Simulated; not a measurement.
def2 core potentials replace the inner electrons of Sn. The geometry has C4v symmetry (within 0.05 Å) and had no frequency check at the DFT level, so a distortion to lower symmetry isn't ruled out.

B3LYP has the VWN-RPA correlation part, as in Gaussian. 

tin(II) phthalocyanine (charge 0, multiplicity 1)

These are B3LYP-D3(BJ)/def2-SVP // PBE-D3(BJ)/def2-SVP run with values and carry that method's errors.

```json
{
 "HOMO": "-5.20 eV",
 "dipole_moment": "0.35 D",
 "LUMO": "-3.10 eV",
 "HOMO–LUMO gap": "2.09 eV",
 "vertical ionisation energy (Delta-SCF)": "6.25 eV",
 "vertical electron affinity (Delta-SCF)": "2.02 eV",
 "charge on the central atom (Mulliken)": "0.78 e",
 "total_energy": "-1880.5392 Ha"
}
```

Bonded distances (Å): Sn1–N2 2.312, Sn1–N16 2.312, Sn1–N30 2.312, Sn1–N44 2.312, N2–C4 1.380, N2–C5 1.380, N3–C4 1.333, N3–C19 1.333, C4–C6 1.465, C5–C7 1.465, C5–N45 1.333, C6–C7 1.419, C6–C8 1.402, C7–C9 1.402, C8–C10 1.403, C8–H12 1.100, C9–C11 1.403, C9–H13 1.100, C10–C11 1.415, C10–H14 1.101, C11–H15 1.101, N16–C18 1.380, N16–C19 1.380, N17–C18 1.333, N17–C33 1.333, C18–C20 1.465, C19–C21 1.465, C20–C21 1.419, C20–C22 1.402, C21–C23 1.402, C22–C24 1.403, C22–H26 1.100, C23–C25 1.403, C23–H27 1.100, C24–C25 1.415, C24–H28 1.101, C25–H29 1.101, N30–C32 1.380, N30–C33 1.380, N31–C32 1.333, N31–C47 1.333, C32–C34 1.465, C33–C35 1.465, C34–C35 1.419, C34–C36 1.402, C35–C37 1.402, C36–C38 1.403, C36–H40 1.100, C37–C39 1.403, C37–H41 1.100, C38–C39 1.415, C38–H42 1.101, C39–H43 1.101, N44–C46 1.380, N44–C47 1.380, N45–C46 1.333, C46–C48 1.465, C47–C49 1.465, C48–C49 1.419, C48–C50 1.402, C49–C51 1.402, C50–C52 1.403, C50–H54 1.100, C51–C53 1.403, C51–H55 1.100, C52–C53 1.415, C52–H56 1.101, C53–H57 1.101. Bond angles (°): N2–Sn1–N16 75.8, N2–Sn1–N30 120.7, N2–Sn1–N44 75.8, N16–Sn1–N30 75.8, N16–Sn1–N44 120.7, N30–Sn1–N44 75.8, Sn1–N2–C4 123.3, Sn1–N2–C5 123.3, C4–N2–C5 109.3, C4–N3–C19 124.3, N2–C4–N3 127.9, N2–C4–C6 108.8, N3–C4–C6 123.2, N2–C5–C7 108.8, N2–C5–N45 127.8, C7–C5–N45 123.2, C4–C6–C7 106.5, C4–C6–C8 132.3, C7–C6–C8 121.2, C5–C7–C6 106.5, C5–C7–C9 132.3, C6–C7–C9 121.2, C6–C8–C10 117.6, C6–C8–H12 120.4, C10–C8–H12 122.0, C7–C9–C11 117.6, C7–C9–H13 120.4, C11–C9–H13 122.0, C8–C10–C11 121.2, C8–C10–H14 119.6, C11–C10–H14 119.2, C9–C11–C10 121.2, C9–C11–H15 119.6, C10–C11–H15 119.2, Sn1–N16–C18 123.3, Sn1–N16–C19 123.3, C18–N16–C19 109.3, C18–N17–C33 124.3, N16–C18–N17 127.9, N16–C18–C20 108.8, N17–C18–C20 123.2, N3–C19–N16 127.9, N3–C19–C21 123.2, N16–C19–C21 108.8, C18–C20–C21 106.5, C18–C20–C22 132.3, C21–C20–C22 121.2, C19–C21–C20 106.5, C19–C21–C23 132.3, C20–C21–C23 121.2, C20–C22–C24 117.6, C20–C22–H26 120.4, C24–C22–H26 122.0, C21–C23–C25 117.6, C21–C23–H27 120.4, C25–C23–H27 122.0, C22–C24–C25 121.2, C22–C24–H28 119.6, C25–C24–H28 119.2, C23–C25–C24 121.2, C23–C25–H29 119.6, C24–C25–H29 119.2, Sn1–N30–C32 123.3, Sn1–N30–C33 123.3, C32–N30–C33 109.3, C32–N31–C47 124.3, N30–C32–N31 127.9, N30–C32–C34 108.8, N31–C32–C34 123.2, N17–C33–N30 127.8, N17–C33–C35 123.2, N30–C33–C35 108.8, C32–C34–C35 106.5, C32–C34–C36 132.3, C35–C34–C36 121.2, C33–C35–C34 106.5, C33–C35–C37 132.3, C34–C35–C37 121.2, C34–C36–C38 117.6, C34–C36–H40 120.4, C38–C36–H40 122.0, C35–C37–C39 117.6, C35–C37–H41 120.4, C39–C37–H41 122.0, C36–C38–C39 121.2, C36–C38–H42 119.6, C39–C38–H42 119.2, C37–C39–C38 121.2, C37–C39–H43 119.6, C38–C39–H43 119.2, Sn1–N44–C46 123.3, Sn1–N44–C47 123.3, C46–N44–C47 109.3, C5–N45–C46 124.3, N44–C46–N45 127.9, N44–C46–C48 108.8, N45–C46–C48 123.2, N31–C47–N44 127.9, N31–C47–C49 123.2, N44–C47–C49 108.8, C46–C48–C49 106.5, C46–C48–C50 132.3, C49–C48–C50 121.2, C47–C49–C48 106.5, C47–C49–C51 132.3, C48–C49–C51 121.2, C48–C50–C52 117.6, C48–C50–H54 120.4, C52–C50–H54 122.0, C49–C51–C53 117.6, C49–C51–H55 120.4, C53–C51–H55 122.0, C50–C52–C53 121.2, C50–C52–H56 119.6, C53–C52–H56 119.2, C51–C53–C52 121.2, C51–C53–H57 119.6, C52–C53–H57 119.2.
Charge 0, spin multiplicity 1.
